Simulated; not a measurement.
Results of a calculation; reference values are marked as such.
All-electron atom: Fr2+ in [Hg] 6p5.

Level of theory: scalar-relativistic Kohn-Sham, r2SCAN, spin-polarised, spherical densities, finite nucleus; open shells are filled with parallel spins first (spin-orbit coupling, left out, can overturn this in heavy ions); meta-GGA in the generalised Kohn-Sham scheme; Fermi nuclear charge, rms radius 5.6951 fm; hard spherical wall at 2 bohr (a radial shooting solver on a logarithmic mesh with Libxc functionals).

Energy parts (hartree):
part                       energy
total                 -24232.8346
kinetic                27973.3817
electron-nucleus      -61077.3621
Hartree                 9303.0941
exchange-correlation    -431.9483

Orbitals (lengths in bohr, moments of r in powers of bohr; <r^-3> diverges for s and p1/2; r(90%) holds 90 % of the orbital's charge):
orbital  occ.  eigenvalue (hartree)  <1/r>      <r^2>  r(90%)  <r^-3>
1s up       1             -3725.387  111.3  0.0003057  0.0273       -
1s down     1             -3725.380  111.3  0.0003057  0.0273       -
2s up       1             -681.2331  26.22   0.004600  0.0970       -
2s down     1             -681.2315  26.22   0.004600  0.0970       -
2p up       3             -575.6655  22.50   0.004007  0.0935   37600
2p down     3             -575.6612  22.50   0.004007  0.0935   37600
3s up       1             -167.2136  9.711    0.02946   0.235       -
3s down     1             -167.2111  9.711    0.02946   0.235       -
3p up       3             -137.3470  8.646    0.03102   0.245    8941
3p down     3             -137.3436  8.646    0.03102   0.245    8941
3d up       5             -109.0680  8.060    0.02579   0.230    1038
3d down     5             -109.0642  8.060    0.02579   0.230    1038
4s up       1             -39.50821  4.201     0.1385   0.501       -
4s down     1             -39.50155  4.201     0.1385   0.501       -
4p up       3             -29.70805  3.744     0.1600   0.543    2265
4p down     3             -29.70149  3.744     0.1600   0.543    2265
4d up       5             -19.01844  3.371     0.1776   0.582   236.2
4d down     5             -19.01097  3.371     0.1775   0.582   236.2
4f up       7              -7.43395  2.999     0.1904   0.629   50.32
4f down     7              -7.42573  2.999     0.1903   0.629   50.34
5s up       1              -6.96697  1.801     0.6506    1.08       -
5s down     1              -6.95485  1.799     0.6518    1.09       -
5p up       3              -4.15741  1.550     0.8301    1.24   455.6
5p down     3              -4.15073  1.549     0.8300    1.23   454.0
5d up       5              -0.98940  1.284      1.111    1.43   38.01
5d down     5              -0.97898  1.286      1.107    1.42   38.10
5f up       0               2.16715  1.061      1.459    1.58   6.671
5f down     0               2.19491  1.065      1.450    1.58   6.748
6s up       1               0.91002  1.092      1.714    1.66       -
6s down     1               0.96352  1.097      1.709    1.66       -
6p up       3               2.41154  1.120      1.744    1.69   299.3
6p down     2               2.47417  1.122      1.742    1.69   300.7
6d up       0               4.68698  1.199      1.679    1.71   44.27
6d down     0               4.74781  1.196      1.683    1.71   44.05
7s up       0               9.35183  1.305      1.672    1.76       -
7s down     0               9.37827  1.306      1.672    1.76       -

The highest occupied level is 6p down at 67.325 eV. The configuration is held as typed, so some empty levels lie below it. Spin moment in Bohr magnetons: 1. The pressure on the wall is 26700 GPa.

Run time: the run behind this took 0.27 s of wall time on one thread (processor not recorded).
